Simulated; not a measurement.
Consider the redistribution: `C[S][Au]` + `F[SiH2][SiH3]` → `[AuH]` + `CS[SiH](F)[SiH3]`.

Isolated molecules relaxed with PBE0-D4/def2-TZVP; ΔE leaves out vibrations. CCSD(T)/CBS is the MP2 limit (def2-TZVPP, def2-QZVPP) plus CCSD(T) − MP2 in def2-TZVPP, frozen cores. DFT in def2-TZVPP. B3LYP here is the variant with VWN-RPA as its local correlation; programs differ in this. Elements past krypton have def2 core potentials. For Au outer-core shells are correlated without core-valence functions, which leaves a few kJ/mol of doubt a bond. Each species was taken in one conformer, which may not be the lowest.

`C[S][Au]`:

Cartesian coordinates in Å:
```
C -0.217 0.114 0.563
S 0.761 0.736 -0.825
Au 0.681 -0.916 -2.332
H -0.186 0.913 1.309
H 0.216 -0.785 0.999
H -1.255 -0.062 0.286
```

`F[SiH2][SiH3]`:

```xyz
8

F    -1.981   -1.047    0.352
Si   -0.392   -1.084    0.113
Si    0.427    1.099   -0.119
H     0.224   -1.770    1.279
H    -0.138   -1.889   -1.110
H    -0.197    1.773   -1.288
H     1.898    1.022   -0.334
H     0.158    1.895    1.107
```

`[AuH]`:

Z-matrix (Å, degrees):
```
Au
H 1 1.540
```

`CS[SiH](F)[SiH3]`:

Cartesian coordinates in Å:
```
C -0.938 -0.561 2.320
S 0.480 0.068 1.372
Si -0.172 -0.262 -0.607
F -0.156 -1.823 -0.993
Si 1.275 0.922 -2.015
H -1.864 -0.093 1.988
H -1.012 -1.643 2.232
H -0.759 -0.299 3.363
H -1.598 0.147 -0.716
H 1.052 0.520 -3.429
H 2.688 0.647 -1.643
H 1.003 2.377 -1.873
```

Task: Is it downhill or uphill in electronic energy at CCSD(T)/CBS, and by how much? (Estimate.)

Result: The calculation gave: Downhill: ΔE = -10.6 kcal/mol.

Task: What do these levels give: PBE-D4, B3LYP-D4, SCS-MP2/def2-TZVPP, CCSD/def2-TZVPP, SCS-MP2/def2-QZVPP, CCSD/CBS(def2)? (An estimate is asked.)

Result: Computed: PBE-D4 -11.4, B3LYP-D4 -10.2, SCS-MP2/def2-TZVPP -9.9, CCSD/def2-TZVPP -10.6, SCS-MP2/def2-QZVPP -10.0, CCSD/CBS(def2) -10.6 kcal/mol.

Largest T1 diagnostic among the species: 0.027, so the coupled-cluster value is less sure than usual.

The D4 term adds −1.5 kcal/mol with B3LYP and −0.9 kcal/mol with PBE0; it sums over pairs of atoms, weighted by their polarisabilities, and B3LYP, whose exchange is more repulsive, gets the larger term. In def2-TZVPP, CCSD(T) changes the Hartree–Fock value by −4.6 kcal/mol (the triples alone add −0.1 kcal/mol) and MP2 changes it by −4.5 kcal/mol.

Wall times of runs on species here (2 to 12 atoms): PBE-D4/def2-TZVPP single point (4 runs), 0.71 to 3.8 s each on 2 to 4 threads; PBE0-D4/def2-TZVPP single point (4 runs), 0.97 to 8 s each on 2 to 4 threads; CCSD(T)/def2-QZVPP single point, 8.1 s on 2 threads; PBE0-D4/def2-TZVP relaxation (4 runs), 4 to 52 s each on 2 to 4 threads; CCSD(T)/def2-TZVPP single point (4 runs), 1.6 s to 2.3 min each on 2 to 4 threads; PBE0-D4/def2-TZVP vibrational analysis (3 runs), 6.5 to 69 s each on 2 threads. They ran on AMD EPYC 7R13 or Intel Xeon Platinum 8488C (where recorded). Some hosts were shared, and the program was a development build.
